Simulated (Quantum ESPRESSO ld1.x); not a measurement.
Results of a calculation; reference values are marked as such.
Am27+, 68 electrons, occupied as [Xe] 4f14.

Code: ld1.x of Quantum ESPRESSO 7.5. Model: scalar-relativistic Kohn-Sham, LDA (Slater exchange, VWN5 correlation), spin-polarised, spherical densities, point nucleus.

Energy parts (eV):
part                      energy
total                  -818650.1
kinetic                 979618.8
electron-nucleus      -2038157.2
Hartree                 252318.2
exchange-correlation    -12429.9

Orbitals (lengths in bohr, moments of r in powers of bohr; r(90%) holds 90 % of the orbital's charge):
orbital  occ.  eigenvalue (eV)      <r^2>  r(90%)
1s          2          -126297  0.0002383  0.0242
2s          2         -24496.4   0.003546  0.0853
2p          6         -20230.5   0.003231  0.0840
3s          2         -6775.06    0.02270   0.207
3p          6         -5600.46    0.02467   0.218
3d         10         -4638.31    0.02057   0.205
4s          2         -2264.88     0.1031   0.432
4p          6         -1879.12     0.1209   0.471
4d         10         -1511.61     0.1300   0.496
4f         14         -1130.09     0.1232   0.500
5s          2         -998.081     0.3908   0.827
5p          6         -862.482     0.4685   0.907

The highest occupied level is 5p at -862.48 eV. The density falls to 0.001 e/bohr^3 at r = 1.48 bohr. Summed over all electrons, <r^2> = 7.975 bohr^2, which gives a Langevin (diamagnetic) susceptibility term of -6.32 x 10^-6 cm^3/mol.

Cost: the run behind this took 0.98 s (wall time) on one thread (processor not recorded).
